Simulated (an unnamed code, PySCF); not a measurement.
Noncovalent pair: C2H2 (SMILES C#C) (first 4 atoms) with H4OSi (SMILES O[SiH3]); geometry from B3LYP-D3(BJ)/def2-TZVP, rigid monomers moved along the line of their centres of mass till C1···H7 is 2.17 Å.
(charge 0, multiplicity 1):
```xyz
10

C      0.135     0.803     0.537
C      0.225    -0.389     0.456
H      0.058     1.861     0.606
H      0.309    -1.446     0.381
O     -1.061    -0.066     3.231
Si     0.231    -0.012     4.254
H     -0.871     0.006     2.287
H      1.186    -1.121     3.998
H     -0.317    -0.137     5.620
H      0.979     1.265     4.134
```

Monomers are frozen at their geometry in the pair; levels with a basis set take the counterpoise correction.

Correlated levels freeze the cores. CBS(a, b) extrapolates the correlation energy as X⁻³ and adds the Hartree–Fock energy of set b.

The values were computed with the unnamed code (Gaussian basis) for Hartree–Fock, density functionals and correlated methods; PySCF for the dispersion terms. Values without a source in brackets are computed.

PBE/def2-TZVPPD gives -2.28 kcal/mol for the interaction energy.

Q: How do the other levels lie against it? Give each less PBE: PBE-D3(BJ)/def2-TZVPPD, r2SCAN/def2-TZVPPD, PBE0/def2-TZVPPD, wB97M-V/def2-TZVPPD, MP2/CBS(aug-cc-pV(D+d)Z, aug-cc-pV(T+d)Z), MP2/CBS(aug-cc-pV(D+d)Z, aug-cc-pV(T+d)Z) + ΔCCSD(T)/aug-cc-pV(D+d)Z.

A: PBE-D3(BJ)/def2-TZVPPD -1.45; r2SCAN/def2-TZVPPD -0.70; PBE0/def2-TZVPPD 0.05; wB97M-V/def2-TZVPPD -0.72; MP2/CBS(aug-cc-pV(D+d)Z, aug-cc-pV(T+d)Z) -0.91; MP2/CBS(aug-cc-pV(D+d)Z, aug-cc-pV(T+d)Z) + ΔCCSD(T)/aug-cc-pV(D+d)Z -0.54 kcal/mol. 1 of 6 lie above PBE; the widest gap is to PBE-D3(BJ)/def2-TZVPPD.

The unnamed code is a first-principles code.
